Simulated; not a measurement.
Rf I, configuration [Rn] 5f14 6d2 7s1.5 7p0.5 (fractional occupations, a model configuration). All-electron calculation, Dirac Kohn-Sham, PBEsol, spin-unpolarised, spherical densities, finite nucleus; open shells are shared between the two j in proportion to 2j + 1; Fermi nuclear charge, rms radius 5.95 fm (estimated from 0.836 A^(1/3) + 0.57 fm). Program: a radial shooting solver on a logarithmic mesh with Libxc functionals.

Spin-orbit splittings of the eigenvalues, e(l+1/2) - e(l-1/2), with zeta = 2 splitting/(2l+1) and mean radii in bohr:

| shell | occ. | splitting (eV) | zeta (eV) | <r> j=l-1/2 | <r> j=l+1/2 |
|---|---|---|---|---|---|
| 2p | 6 | 7188 | 4792 | 0.03663 | 0.04864 |
| 3p | 6 | 1708 | 1139 | 0.1130 | 0.1344 |
| 3d | 10 | 317.4 | 127.0 | 0.1151 | 0.1211 |
| 4p | 6 | 471.9 | 314.6 | 0.2576 | 0.2978 |
| 4d | 10 | 81.66 | 32.66 | 0.2904 | 0.3016 |
| 4f | 14 | 23.20 | 6.630 | 0.2827 | 0.2880 |
| 5p | 6 | 126.7 | 84.49 | 0.5389 | 0.6223 |
| 5d | 10 | 18.51 | 7.402 | 0.6731 | 0.7008 |
| 5f | 14 | 2.985 | 0.8528 | 0.9297 | 0.9603 |
| 6p | 6 | 20.44 | 13.63 | 1.261 | 1.539 |
| 6d | 2 | 0.9274 | 0.3710 | 2.581 | 2.868 |
| 7p | 0.5 | 1.130 | 0.7533 | 4.320 | 5.578 |

The run behind this took 0.22 s (wall time) on one thread (processor not recorded).
